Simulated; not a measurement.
Dy3+, configuration [Xe] 4f8 6p1 (not the ground configuration).

Method: scalar-relativistic Kohn-Sham, PBEsol, spin-polarised, spherical densities, finite nucleus; open shells are filled with parallel spins first (spin-orbit coupling, left out, can overturn this in heavy ions); Fermi nuclear charge, rms radius 5.2218 fm; computed with a radial shooting solver on a logarithmic mesh with Libxc functionals.

Energy parts (Ry):
total: -24300.1194
kinetic: 26210.7169
electron-nucleus: -59270.2251
Hartree: 9274.5484
exchange-correlation: -515.1596

Orbitals (lengths in bohr, moments of r in powers of bohr; <r^-3> diverges for s and p1/2; r(90%) holds 90 % of the orbital's charge):
orbital,occ.,eigenvalue (Ry),<r^4>,<r>,r(90%),<r^-3>
1s up,1,-3944.876,9.927e-07,0.02113,0.0383,-
1s down,1,-3944.875,9.927e-07,0.02113,0.0383,-
2s up,1,-659.7465,0.0001561,0.08981,0.139,-
2s down,1,-659.7400,0.0001561,0.08981,0.139,-
2p up,3,-585.8961,0.0001176,0.07947,0.129,12800
2p down,3,-585.8910,0.0001176,0.07947,0.129,12800
3s up,1,-149.6224,0.005979,0.2348,0.344,-
3s down,1,-149.4247,0.005959,0.2346,0.344,-
3p up,3,-126.9460,0.006288,0.2336,0.349,2718
3p down,3,-126.7491,0.006263,0.2334,0.349,2724
3d up,5,-97.72153,0.004977,0.2123,0.330,363.9
3d down,5,-97.56985,0.004947,0.2121,0.330,364.8
4s up,1,-32.44121,0.1446,0.5288,0.759,-
4s down,1,-32.01973,0.1448,0.5289,0.759,-
4p up,3,-24.94838,0.1893,0.5596,0.813,616.4
4p down,3,-24.53282,0.1900,0.5599,0.814,614.8
4d up,5,-14.73539,0.2901,0.6045,0.907,69.61
4d down,5,-14.32726,0.2941,0.6058,0.909,69.27
5s up,1,-6.45601,4.346,1.242,1.78,-
5s down,1,-6.25693,4.565,1.257,1.80,-
5p up,3,-4.54390,7.797,1.422,2.06,94.52
5p down,3,-4.39329,8.218,1.442,2.09,89.91
4f up,7,-3.56082,1.223,0.7564,1.26,10.37
4f down,1,-3.18680,1.454,0.7776,1.31,10.07
6p up,1,-1.52471,233.1,3.415,4.81,16.20

The highest occupied level is 6p up at -20.745 eV. The electron density at the nucleus is 7.766e+05 e/bohr^3 (large components only).

The run behind this took 0.34 s on one thread (processor not recorded).
